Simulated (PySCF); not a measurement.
## Identify the compound

The spectra below were simulated for a compound C₅H₁₃NSi.

¹H NMR (400 MHz, computed): δ 5.19 (m, 1H), 1.87 (m, 1H), 1.61 (m, 2H), 1.35 (m, 2H), 1.09 (m, 2H), 0.95 (t, 3H), 0.62 (br s, 2H).

¹³C{¹H} NMR (computed): δ 38.9, 33.7, 29.3 (2C), 15.1.

Single conformer, non-relativistic Hamiltonian, fast rotation and ring inversion assumed for equivalent nuclei, gas phase. GFN2-xTB geometry; GIAO PBE0/pcSseg-1 shieldings; PySCF.

δ = σ(ref) − σ, references computed at the same level: ¹H, ¹³C vs TMS.

Q: Which candidate is it?
A. C[C@H]1C[C@@H](N[SiH3])C1
B. CN[Si@H]1C[C@H](C)C1
C. CC[C@H]1C[Si@H](N)C1
D. C=N[SiH2]C(C)(C)C
E. CN[Si@H]1C[C@@H](C)C1
F. CN(C)[C@@H]1CC[SiH2]1

A: C. 

The formula gives 1 degree of unsaturation (1 ring in the answer). 4 carbon signals for 5 carbons: some carbons are equivalent by symmetry or fast rotation. Carbon types of the structure: 1 × CH, 3 × CH2, 1 × CH3, leaving 3 H on heteroatoms. δC 38.9: sp3 CH2; aliphatic region, no heteroatom directly attached. δC 33.7: sp3 CH in a ring; aliphatic region, no heteroatom directly attached. δC 15.1: methyl carbon; aliphatic region, no heteroatom directly attached. δH 1.35: hydrogen on an sp3 CH2; far from electronegative atoms and π systems. δH 0.95: hydrogen on a methyl carbon; far from electronegative atoms and π systems.

The others: C=N[SiH2]C(C)(C)C would give 3 carbon signals, not 4; C[C@H]1C[C@@H](N[SiH3])C1 has carbons computed at 47.5, 44.9, 26.2, 22.4, with a different DEPT pattern; CN[Si@H]1C[C@@H](C)C1 has carbons computed at 33.1, 30.8, 29.5, 24.1, with a different DEPT pattern; CN[Si@H]1C[C@H](C)C1 has carbons computed at 33.2, 29.9, 29.4, 24.7, with a different DEPT pattern; CN(C)[C@@H]1CC[SiH2]1 would give 8 signals for carbon-bound and other non-exchanging H, not 6.

OH/NH shifts are gas-phase values; hydrogen bonding in solution moves them, usually downfield. Shifts are as computed. Against solution values, carbons near 30 ppm lie about +3 ppm off and those near 130 ppm about +5 ppm. Of 1211 compounds with measured shifts, 218 miss one by over three times the rms of a fit or turn the order of signals round; such compounds aren't used in these exercises. No couplings were computed; multiplicities are counted from neighbouring protons, with m where these are inequivalent, close in shift, in a saturated or five-membered ring or joined by F or P, and br s for small geminal =CH2 splittings.

Time and hardware: 6 timed runs behind this (PBE0/pcSseg-1 NMR shielding; inputs of 20 atoms) took 34 s to 1.8 min of wall time each (median 67 s), on one thread of Arm Neoverse N1 or Intel Xeon at 2.5 GHz (where recorded). Some hosts were shared with other jobs.
